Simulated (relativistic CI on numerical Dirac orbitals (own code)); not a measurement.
# Fl⁸⁷⁺: computed level list

These numbers are calculated, not measured: Dirac-Coulomb-Breit CI, separate exchange-only KLI orbitals for each configuration, model QED (radiative potential, 1s self-energy scaled to tabulated hydrogen-like ionisation energies up to Z = 110 and extrapolated), unscaled Slater integrals (own radial code, finite nucleus).

Configuration list (outside the closed core [Ne]): 3s2 3p6 3d9, 3s2 3p5 3d10, 3s 3p6 3d10, 3s2 3p6 3d8 4s, 3s2 3p6 3d8 4p, 3s2 3p6 3d8 4d, 3s2 3p4 3d10 4s, 3s2 3p5 3d9 4s, 3s2 3p6 3d8 4f, 3s2 3p6 3d7 4s2, 3s2 3p4 3d10 4p, 3s2 3p6 3d7 4s 4p, 3s2 3p5 3d9 4p, 3s2 3p4 3d10 4d, 3s2 3p6 3d7 4s 4d, 3s2 3p6 3d8 5s. Levels of other configurations are missing.

```csv
No.,Configuration,Term,J,E (eV),%,Next component (%),Lifetime (s)
41,3s2 3p5 3d9 4s,2P°,1/2,5361.32,76,10 4P°,1.34e-13
42,3s2 3p5 3d9 4s,2P°,3/2,5362.94,63,26 4P°,5.00e-15
43,3s2 3p6 3d8 4p,4G°,5/2,5366.29,47,38 2F°,4.02e-14
44,3s2 3p6 3d8 4p,2D°,3/2,5376.52,43,30 4F°,6.71e-15
45,3s2 3p6 3d8 4p,2P°,1/2,5415.04,55,32 4D°,1.37e-14
46,3s2 3p6 3d8 4p,4G°,11/2,5440.57,82,18 2H°,2.97e-14
47,3s2 3p6 3d8 4p,4F°,9/2,5448.30,56,38 2G°,2.78e-14
48,3s2 3p6 3d8 4p,2F°,7/2,5452.39,51,32 4D°,1.55e-14
49,3s2 3p6 3d8 4p,2D°,5/2,5455.02,54,21 2F°,1.48e-14
50,3s2 3p6 3d8 4p,2D°,5/2,5463.05,55,24 4P°,1.43e-14
51,3s2 3p6 3d8 4p,2F°,7/2,5464.54,47,43 4D°,2.82e-14
52,3s2 3p6 3d8 4p,2P°,1/2,5470.55,58,24 2S°,2.45e-14
53,3s2 3p6 3d8 4p,2P°,3/2,5471.01,50,27 2D°,1.34e-14
54,3s2 3p5 3d9 4p,4D,7/2,5498.39,54,25 4F,3.14e-13
55,3s2 3p5 3d9 4p,2G,9/2,5501.24,44,31 4G,2.72e-13
56,3s2 3p6 3d8 4p,2P°,3/2,5504.26,57,14 2D°,2.26e-14
57,3s2 3p5 3d9 4p,2P,3/2,5517.38,31,27 2D,1.34e-13
58,3s2 3p5 3d9 4p,2F,5/2,5517.63,39,29 2D,1.53e-13
59,3s2 3p5 3d9 4p,4P,5/2,5539.90,33,26 2D,1.04e-13
60,3s2 3p5 3d9 4p,2F,7/2,5545.90,38,24 4F,6.87e-14
61,3s2 3p5 3d9 4p,2D,3/2,5565.39,54,18 2P,1.07e-13
62,3s2 3p5 3d9 4p,2P,1/2,5566.09,42,27 2S,9.86e-14
63,3s2 3p6 3d8 4d,2H,11/2,5719.27,46,29 4H,2.65e-14
64,3s2 3p6 3d8 4d,4P,5/2,5723.41,38,27 4D,2.07e-14
65,3s2 3p6 3d8 4d,4F,7/2,5725.27,30,27 4D,2.27e-14
66,3s2 3p6 3d8 4d,2G,9/2,5726.03,31,30 4G,2.52e-14
67,3s2 3p6 3d8 4d,2F,5/2,5738.90,40,20 2D,2.40e-14
68,3s2 3p6 3d8 4d,2D,3/2,5740.31,42,22 4D,2.28e-14
69,3s2 3p6 3d8 4d,2G,7/2,5741.59,42,28 2F,2.62e-14
70,3s2 3p6 3d8 4d,4P,1/2,5747.64,36,34 2P,2.32e-14
71,3s2 3p6 3d8 4d,2D,3/2,5780.43,62,21 4F,2.50e-14
72,3s2 3p5 3d9 4s,4D°,5/2,5836.41,42,28 2D°,3.92e-14
73,3s2 3p5 3d9 4s,4D°,3/2,5838.43,37,32 2D°,5.89e-15
74,3s2 3p5 3d9 4s,4P°,1/2,5850.81,76,19 4D°,9.47e-14
75,3s2 3p5 3d9 4s,2F°,7/2,5851.32,54,39 4F°,1.16e-13
76,3s2 3p5 3d9 4s,4P°,3/2,5854.58,36,32 2D°,6.44e-15
77,3s2 3p5 3d9 4s,2F°,5/2,5855.25,66,25 4F°,3.32e-15
78,3s2 3p5 3d9 4s,2P°,1/2,5858.53,70,21 4D°,3.19e-15
79,3s2 3p6 3d8 4d,4H,13/2,5915.10,82,18 2I,4.62e-13
80,3s2 3p6 3d8 4d,2P,3/2,5917.02,53,26 2D,3.85e-13
81,3s2 3p6 3d8 4d,2F,7/2,5917.89,53,31 4D,4.79e-13
82,3s2 3p6 3d8 4d,4G,11/2,5920.86,64,33 2H,4.61e-13
83,3s2 3p6 3d8 4d,2G,9/2,5926.17,46,46 4F,3.57e-13
84,3s2 3p6 3d8 4d,2D,5/2,5931.20,53,20 2F,3.75e-13
85,3s2 3p6 3d8 4d,2F,7/2,5936.40,54,29 4D,3.96e-13
```

Energies count from the lowest computed level; ° marks odd parity; lifetimes are radiative, by E1, M1, E2, M2 decay to levels of this space only.

The mean weight of the leading LS term, summed over parents, in these 45 levels is 51 %, and that of the leading jj configuration (from the same eigenvectors) 99 %, so jj coupling describes them better and the LS labels are nominal.

At this charge energies of transitions that change n are usually good to better than 1 %, and those within a shell (Δn = 0) to a few per cent.

LS names give the leading component of a level, which can be under half, so a name can repeat, a term be missing and a line seem to break the LS rules.

Timing: the calculation behind this took 1.1 s on one thread (processor not recorded).
